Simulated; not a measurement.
Results of a calculation; reference values are marked as such.
Np II, configuration [Rn] 5f4 6d1 7s1.

Code: a radial shooting solver on a logarithmic mesh with Libxc functionals. Model: scalar-relativistic Kohn-Sham, Slater X-alpha with alpha = 0.936, spin-polarised, spherical densities, finite nucleus; open shells are filled with parallel spins first (spin-orbit coupling, left out, can overturn this in heavy ions); Fermi nuclear charge, rms radius 5.7436 fm.

Energy parts (hartree):
part                   energy
total             -28910.8459
kinetic            34103.9019
electron-nucleus  -73127.4832
Hartree            10758.4652
exchange            -645.7298

Orbitals (lengths in bohr, moments of r in powers of bohr):
orbital  occ.  eigenvalue (hartree)      <r^2>
1s up       1             -4386.954  0.0002536
1s down     1             -4386.954  0.0002536
2s up       1             -826.5176   0.003775
2s down     1             -826.5158   0.003775
2p up       3             -685.5085   0.003388
2p down     3             -685.5070   0.003388
3s up       1             -210.4544    0.02413
3s down     1             -210.4324    0.02413
3p up       3             -171.3336    0.02593
3p down     3             -171.3110    0.02593
3d up       5             -137.8401    0.02158
3d down     5             -137.8217    0.02158
4s up       1             -54.56655     0.1108
4s down     1             -54.54977     0.1108
4p up       3             -41.74053     0.1293
4p down     3             -41.72475     0.1293
4d up       5             -28.98877     0.1404
4d down     5             -28.97131     0.1403
4f up       7             -15.53216     0.1379
4f down     7             -15.50789     0.1377
5s up       1             -12.57726     0.4701
5s down     1             -12.49370     0.4677
5p up       3              -8.56464     0.5971
5p down     3              -8.45843     0.5932
5d up       5              -4.37418     0.8221
5d down     5              -4.24450     0.8157
6s up       1              -2.25131      2.228
6s down     1              -2.10396      2.243
6p up       3              -1.26266      3.377
6p down     3              -1.12743      3.391
5f up       4              -0.58567      2.063
5f down     0              -0.43834      2.086
7s up       1              -0.42336      13.34
6d up       1              -0.38875      8.282
7s down     0              -0.28652      14.56
6d down     0              -0.25736      8.468

The highest occupied level is 6d up at -10.579 eV. The configuration is held as typed, so some empty levels lie below it. Spin moment in Bohr magnetons: 6. The electron density at the nucleus is 7.469e+06 e/bohr^3 (large components only). Summed over all electrons, <r^2> = 72.12 bohr^2, which gives a Langevin (diamagnetic) susceptibility term of -57.1 x 10^-6 cm^3/mol. For comparison, the ionisation energy in NIST's Atomic Spectra Database is 11.5 eV (semi-empirical). In exact Kohn-Sham theory the highest level is minus the ionisation energy, but local and semilocal functionals leave it too shallow, through self-interaction and a potential that decays too fast; potentials with the right tail come closer. The spin density at the nucleus is 196.0 e/bohr^3 (1s 1.1, 2s -2.6, 3s -11.6, 4s 8.4, 5s -59.1, 6s 23.2, 7s 236.7).

Run time: the calculation behind this took 0.35 s of wall time on one thread (processor not recorded).
